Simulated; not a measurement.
Coupled-cluster diagnostics for Cu(tn)(CN)2 (C₅H₁₀CuN₄).

Geometry of the doublet (PBE-D4/def2-SVP):

```csv
atom,x (Å),y (Å),z (Å)
Cu1,1.294,0.875,-0.309
N2,-0.166,0.905,1.223
C3,-0.891,-0.344,1.519
C4,-1.636,-0.891,0.300
C5,-0.754,-1.339,-0.868
N6,-0.072,-0.212,-1.529
H7,0.377,1.242,2.031
H8,-0.814,1.673,0.998
H9,-0.145,-1.089,1.866
H10,-1.613,-0.203,2.356
H11,-2.238,-1.762,0.631
H12,-2.377,-0.139,-0.057
H13,-1.373,-1.915,-1.592
H14,0.035,-2.031,-0.504
H15,-0.752,0.410,-1.991
H16,0.577,-0.548,-2.257
C17,2.708,0.079,-1.368
N18,3.364,-0.516,-2.148
C19,2.074,2.445,0.514
N20,2.403,3.360,1.183
```

Correlated methods freeze 18 core orbitals.

Question: Estimate the CCSD(T) correlation energy, the shares of MP2 and (T), T1 and the reference's ⟨S²⟩ for: charge 0, doublet, own geometry in def2-SVP; and the rough time on 2 threads of AMD EPYC 7R13 on a shared host and a share (18 GiB) of an NVIDIA H100 80GB HBM3.

Answer: 
| state | basis | correlation (eV) | MP2 share (%) | (T) share (%) | T1 | ⟨S²⟩ (pure) | wall time |
| --- | --- | --- | --- | --- | --- | --- | --- |
| charge 0, doublet, own geometry | def2-SVP | -46.765 | 92.4 | 3.7 | 0.027 | 0.77 (0.75) | 11 s |
Customary marks for T1 are 0.02 (closed shells), 0.045 (open shells) and about 0.05 (3d metals). T1 exceeds 0.02 in 1 of 1 rows and 0.045 in 0; the higher it lies, the less the single-reference result can be trusted.
